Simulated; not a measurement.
# A basis-limit estimate, worked out

The pair of Cl⁻ (SMILES [Cl-], atom 1) and C₃H₆ (SMILES C1CC1, atoms 2–10), both closed shells, in one local arrangement (a lower one may exist), relaxed at PBE0-D4/def2-TZVPD:

```xyz
10
angstrom
Cl 2.1314 -0.4007 -2.2633
C 0.3682 0.3642 0.7800
C -0.6899 0.5760 -0.2583
C -0.4092 -0.8028 0.2543
H 1.3919 0.4438 0.4320
H 0.1708 0.7005 1.7931
H -0.3315 0.7882 -1.2592
H -1.6155 1.0580 0.0403
H -1.1414 -1.2695 0.9057
H 0.1252 -1.4577 -0.4246
```

Both fragments are computed in the basis of the whole pair.

Program: an electronic-structure code. Basis: def2-TZVPPD and def2-QZVPPD. Cores are frozen in the correlated methods.

Energies in eV:

| quantity | pair | first fragment | second fragment |
| --- | --- | --- | --- |
| Hartree–Fock, triple zeta (X = 3) | -15692.08640 | -12505.39534 | -3186.54764 |
| Hartree–Fock, quadruple zeta (X = 4) | -15692.55577 | -12505.71730 | -3186.69365 |
| MP2 correlation, X = 3 | -19.81638 | -5.57588 | -14.08444 |
| MP2 correlation, X = 4 | -21.20300 | -6.12141 | -14.91115 |
| CCSD(T) correlation, X = 3 | -21.91061 | -6.25055 | -15.51594 |

**Question.** Work out the interaction energy at the basis limit: extrapolate Hartree–Fock as E(X) = E∞ + A exp(−7.88 √X) and the MP2 correlation as E(X) = E∞ + B X^−2.97 (the exponents that Neese and Valeev fitted for def2-TZVPP and QZVPP, reused here for the diffuse sets), then add CCSD(T) − MP2 in triple zeta.

**Answer.** Each step is linear, so take the differences first (pair − first fragment − second fragment): Hartree–Fock -0.14342 (X = 3) and -0.14482 (X = 4); MP2 correlation -0.15606 and -0.17044; CCSD(T) correlation -0.14412.
Two points give E∞ = E(4) + w [E(4) − E(3)], with w = 1/(exp(7.88 (2 − √3)) − 1) = 0.1377 for Hartree–Fock and w = 1/((4/3)^2.97 − 1) = 0.7407 for the correlation.
Hartree–Fock: -0.14482 + 0.1377 × (-0.00140) = -0.1450 eV.
MP2 correlation: -0.17044 + 0.7407 × (-0.01438) = -0.1811 eV.
CCSD(T) − MP2: -0.14412 − (-0.15606) = 0.0119 eV.
Sum: -0.1450 + (-0.1811) + 0.0119 = -0.3142 eV, or -7.25 kcal/mol. Plain CCSD(T) in triple zeta gives -0.2875 eV, so the larger basis shifts the result by -0.0267 eV.

T1 diagnostic: at most 0.009.

For scale, one of the runs: CCSD(T)/def2-TZVPPD, 264 basis functions, launched by `dft run in.yaml --threads 4 --pin off --events-out ev --progress --plain --max-ram 9574MiB`. The run took 2.6 min on 4 CPU threads of an Arm Neoverse V1 (shared host), with 6.5 GiB of host memory at its peak.
